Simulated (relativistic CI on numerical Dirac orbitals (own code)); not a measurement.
## Sensitivity of the levels of Th XVII to α and to the nuclear radius

Computed by Dirac-Coulomb-Breit CI, separate exchange-only KLI orbitals for each configuration, derivatives by finite differences, unscaled Slater integrals, QED left out (own radial code, finite nucleus).

Configuration list (outside the closed core [Kr] 4d10 4f14): 5s2.5p6.5d6, 5s2.5p6.5d5.5f, 5s2.5p6.5d5.6s, 5s2.5p4.5d8, 5s2.5p6.5d4.6s2, 5s.5p6.5d7, 5p6.5d8, 5s.5p6.5d5.6s2. Levels of other configurations are missing.

With x = (α/α₀)² − 1 an excitation energy changes as ω = ω₀ + qx; K = 2q/ω₀ is the relative enhancement. Terms are leading LS components, so labels can repeat. The field-shift factor is F = δν/δ⟨r²⟩ for the transition from the lowest level.

Lowest level 5s2.5p6.5d6 5D_4.

```tsv
Level	ω₀ (cm⁻¹)	q (cm⁻¹)	K	F (GHz/fm²)
5s2.5p6.5d6 3P_2	10916.8	105.3	0.0193	-0.693
5s2.5p6.5d6 3P_0	33596.1	11230	0.668	2.29
5s2.5p6.5d6 5D_3	50236.2	62230	2.48	6.6
5s2.5p6.5d6 5D_1	56839.5	62460	2.2	6.72
5s2.5p6.5d6 5D_4	57794.5	54390	1.88	6.32
5s2.5p6.5d6 3G_5	72702.7	56950	1.57	6.67
5s2.5p6.5d6 3H_6	74586.2	57450	1.54	6.53
5s2.5p6.5d6 3F_2	79755.4	58770	1.47	5.49
5s2.5p6.5d6 3G_3	82364.0	59930	1.46	7.51
5s2.5p6.5d6 3P_0	99466.0	52990	1.07	6.58
5s2.5p6.5d6 3D_2	99617.3	74530	1.5	9.34
5s2.5p6.5d6 3P_1	101738.3	63830	1.25	8.43
5s2.5p6.5d6 3G_4	103728.9	65160	1.26	8.15
5s2.5p6.5d6 3F_3	109509.0	58470	1.07	7.73
5s2.5p6.5d6 5D_2	114349.0	112600	1.97	11.3
5s2.5p6.5d6 5D_0	118926.1	115500	1.94	14.4
5s2.5p6.5d6 3H_4	127233.7	118500	1.86	12.6
5s2.5p6.5d6 3D_3	132755.9	114900	1.73	12.9
5s2.5p6.5d6 3H_5	135372.1	120200	1.78	13.4
5s2.5p6.5d6 3G_3	142951.6	121500	1.7	14.3
5s2.5p6.5d6 1I_6	144251.9	118900	1.65	13.5
5s2.5p6.5d6 3P_1	149171.2	113600	1.52	13.1
5s2.5p6.5d6 3P_2	154288.3	118300	1.53	11.9
```

At this charge energies of transitions that change n are usually good to better than 1 %, and those within a shell (Δn = 0) to a few per cent. Terms inside the open d or f shell come out 10 to 20 % too wide with unscaled integrals.
